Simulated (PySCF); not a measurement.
Two species compared at the same levels of theory.

First species: C₇H₆O₂S₂.
Bonds: C1–C2 (triple), C2–C3, C3–C4 (aromatic), C4–C5 (aromatic), C5–C6 (aromatic), C6–S7, S7–C8, S7–O9 (double), S7–O10 (double), C6–S11 (aromatic), C3–S11 (aromatic). Hydrogens: H12 on C1; H13 on C4; H14 on C5; H15, H16, H17 on C8.

Second species: C₆H₆O₂.
Bonds: C1–C2, C2–O3 (double), C2–C4, C4–C5 (aromatic), C5–C6 (aromatic), C6–O7 (aromatic), O7–C8 (aromatic), C4–C8 (aromatic). Hydrogens: H9, H10, H11 on C1; H12 on C5; H13 on C6; H14 on C8.

Levels: PBE0/pcSseg-1 for dipole moment, HOMO energy, LUMO energy and HOMO–LUMO gap; GFN2-xTB for rotational constant A and rotational constant C. Geometries: GFN2-xTB. Each structure is a single optimised conformer of the isolated species, non-relativistic unless stated; the electronic structure was computed with PySCF and density fitting.

The conformers computed, where there is a choice (atom-mapped SMILES and torsion angles):
- `[CH:1]#[C:2][c:3]1[cH:4][cH:5][c:6]([S:7]([CH3:8])(=[O:9])=[O:10])[s:11]1`: C5–C6–S7–C8 107°
- `[CH3:1][C:2](=[O:3])[c:4]1[cH:5][cH:6][o:7][cH:8]1`: C1–C2–C4–C5 0°

| property | column X | column Y |
| --- | --- | --- |
| dipole moment | 4.81 D | 3.19 D |
| HOMO energy | -7.29 eV | -7.12 eV |
| LUMO energy | -2.11 eV | -1.22 eV |
| HOMO–LUMO gap | 5.18 eV | 5.90 eV |
| rotational constant A | 2.359 GHz | 4.959 GHz |
| rotational constant C | 0.447 GHz | 1.197 GHz |

Question: Which column belongs to which species?

Answer: Column X is the first species and column Y the second. The first has 17 atoms and 96 electrons, the second 14 and 58.

Question: How does each property change from the first species to the second?

Answer: dipole moment -1.62 D; HOMO energy +0.17 eV; LUMO energy +0.89 eV; HOMO–LUMO gap +0.72 eV; rotational constant A +2.600 GHz; rotational constant C +0.750 GHz.

On the first: The dipole matches unit charges of opposite sign 1.00 Å apart (1 e·Å = 4.8032 D). A dipole of 4.81 D is allowed in C1, and pure rotational transitions are dipole-allowed.

On the second: In atomic units the dipole is 1.26 e·bohr (1 au = 2.5417 D).

Of two timed runs behind this (PBE0/pcSseg-1 NMR shielding; inputs of 14 to 17 atoms), the shorter needed 22 s of wall time and the longer 46 s, on one thread (processor not recorded).
